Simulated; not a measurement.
Question: Charge is removed step by step from the 5d down level of Hg2+, starting from [Xe] 4f14 5d(up 5, down 5). Code: a radial shooting solver on a logarithmic mesh with Libxc functionals. Model: scalar-relativistic Kohn-Sham, LDA (Slater exchange, Perdew-Wang correlation), spin-polarised, spherical densities, finite nucleus; Fermi nuclear charge, rms radius 5.4648 fm. At the starting occupation the eigenvalue is -29.076 eV. Estimate the energy to remove one whole electron from this level, the eigenvalue at the end, and how far E(n) bends from a straight line.

Answer: Delta-SCF 35.659 eV; final eigenvalue -42.438 eV; the deviation from the straight line is -1.670 eV at 0.5 electron removed, the largest on the grid computed. Slater's transition state (half an electron removed) gives 35.623 eV. Integrating minus the eigenvalue over the occupation (Janak's theorem) gives 35.668 eV. In this scalar-relativistic scheme the density is built from large components alone, so the theorem holds only approximately. The mean slope of the eigenvalue, de/dn, is 13.4 eV per electron. Ionisation energy of Hg2+ in the NIST Atomic Spectra Database: 34.49 eV (measured).

Cost: 9 timed runs behind this took 0.29 to 0.3 s of wall time each (median 0.29 s), on one thread (processor not recorded).
